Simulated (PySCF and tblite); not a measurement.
Values are calculated unless marked as measured or tabulated.
C9H11F, numbered as in [CH:1]#[C:2][C@@H:3]1[CH2:4][CH2:5][C@@H:6]2[CH2:7][C@:8]2([F:9])[CH2:10]1.

Conformers came from 60 starts (ETKDG, MMFF94s, GFN2-xTB); geometries are GFN2-xTB. Energies: PBE0-D3(BJ)/pcSseg-1, with GFN2-xTB thermal terms (modes under about 100 cm⁻¹ blended into free rotors). Symmetry numbers and mirror images are counted. Conformers within 2.5 kcal/mol (GFN2-xTB free energy) were kept, 2 at most. Codes: tblite and PySCF.

The 6-ring runs over atoms 3–4–5–6–8–10.

```
conformer                                                        shape  symmetry
        1  6-ring half-chair (ring torsions -54, 23, -4, 15, -44, 66°)        C1
        2  6-ring half-chair (ring torsions 50, -17, 0, -16, 49, -69°)        C1
```

Task: Which of these conformers is the most populated at 298.15 K, and with what share?

Result: Conformer 2, about 58 %. The lead over the next is within the error of the method.

Task: Give the DFT energies and free energies relative to the lowest, and all weights.

Result: 
| conformer | shape | E(DFT) kcal/mol | G(298.15 K) kcal/mol | weight % |
| --- | --- | --- | --- | --- |
| 1 | 6-ring half-chair (ring torsions -54, 23, -4, 15, -44, 66°) | 0.00 | 0.20 | 41.5 |
| 2 | 6-ring half-chair (ring torsions 50, -17, 0, -16, 49, -69°) | 0.01 | 0.00 | 58.5 |

Task: How does its share change from 250 K to 350 K?

Result: From 59 % to 58 %; the mixing entropy goes from 1.34 to 1.35 cal/(mol K).

Run time: the run behind this (21 atoms in its input) took 58 s on one thread of AMD EPYC 9R45. The host was shared with other jobs, which can slow a run.
